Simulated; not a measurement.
CH₃FSeSi, SMILES `FC1[SiH2][Se]1`. Total charge 0; spin multiplicity 1. Geometry: relaxed with PBE0-D4/def2-TZVP.

```xyz
7

F     0.915    0.843   -1.529
C     0.826    0.228   -0.319
Si   -0.817   -0.395    0.282
Se    0.163    1.398    1.176
H     1.773   -0.235   -0.058
H    -1.971   -0.193   -0.619
H    -0.889   -1.647    1.068
```

Q: What is the dipole moment at r2SCAN/def2-TZVPP? (Estimate.)

A: the program gave: 1.90 D, with components (-0.44, -1.81, 0.39) D in this frame, pointing from negative to positive charge.

Q: And with PBE, B3LYP, ωB97M-V? (Best estimate.)

A: The calculation gave: PBE 1.74 D, B3LYP 1.99 D, ωB97M-V 2.07 D.

Q: Give the Mulliken charges with r2SCAN, PBE, ωB97M-V in def2-TZVPP. (Best estimate.)

A: the program gave:
```tsv
atom	r2SCAN	PBE	ωB97M-V
F1	-0.20	-0.16	-0.19
C2	0.07	0.04	-0.01
Si3	0.29	0.19	0.20
Se4	-0.16	-0.12	-0.13
H5	0.10	0.12	0.14
H6	-0.05	-0.03	0.00
H7	-0.06	-0.04	-0.01
```

B3LYP here is the variant with VWN-RPA as its local correlation; programs differ in this.

Wall-clock times of runs on this molecule (7 atoms): PBE0-D4/def2-TZVPP single point, 3.2 s; B97M-V/def2-TZVPP single point, 8.5 s; PBE0-D4/def2-TZVP relaxation, 25 s; PBE0-D4/def2-TZVP vibrational analysis, 1.7 min. They ran on 2 threads of AMD EPYC 7B13. The hosts were shared, and the program was a development build.
